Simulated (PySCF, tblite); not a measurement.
Isomers of C4H12N2O2Si2. Level: GFN2-xTB in tblite, geometry and Hessian alike; calculated harmonic values, unscaled, isolated species. The method is semi-empirical: single wavenumbers can be off by several per cent or more. Modes of hydrogen on silicon can be 10 to 20 % off. One conformer each.

Electronic energies: PBE0/pcSseg-1 single points on the GFN2-xTB geometries (PySCF, gas phase).

```
                         SMILES  electronic energy, lowest = 0 (kJ/mol)
    C=NC[SiH2][Si@@H](O)NC(C)=O                                     0.0
  C=C(C(N)=O)[Si@@H](O)[SiH2]NC                                    22.9
CO[C@@H](CC#N)[Si@@H](N)O[SiH3]                                     5.4
```

Question: How do GFN2-xTB zero-point energies change the relative energies?

Answer: 
```tsv
SMILES	ZPE (kJ/mol)	of it from modes above 1550 cm⁻¹	electronic (kJ/mol)	with ZPE, lowest = 0 (kJ/mol)	lowest mode (cm⁻¹)	rings
C=NC[SiH2][Si@@H](O)NC(C)=O	418.0	226.3	0.0	0.9	36	0
CO[C@@H](CC#N)[Si@@H](N)O[SiH3]	411.7	215.8	5.4	0.0	7	0
C=C(C(N)=O)[Si@@H](O)[SiH2]NC	417.4	232.8	22.9	23.2	31	0
```

The zero-point energies span 6.3 kJ/mol, from `CO[C@@H](CC#N)[Si@@H](N)O[SiH3]` to `C=NC[SiH2][Si@@H](O)NC(C)=O`. With it `CO[C@@H](CC#N)[Si@@H](N)O[SiH3]` becomes the lowest.

Question: And how do the electronic energies of GFN2-xTB itself compare?

Answer: `C=NC[SiH2][Si@@H](O)NC(C)=O` 67.9; `CO[C@@H](CC#N)[Si@@H](N)O[SiH3]` 0.0; `C=C(C(N)=O)[Si@@H](O)[SiH2]NC` 135.7 kJ/mol, lowest = 0. Against the energies above, taken from the same isomer `C=NC[SiH2][Si@@H](O)NC(C)=O`, the largest difference is 73.3 kJ/mol.

Wall-clock times with 22 atoms in the input: PBE0/pcSseg-1 NMR shielding in PySCF (3 runs), 72 s to 2.1 min each. They ran on one thread of Arm Neoverse N1 or Arm Neoverse V1. The hosts were shared, so the times are rough.
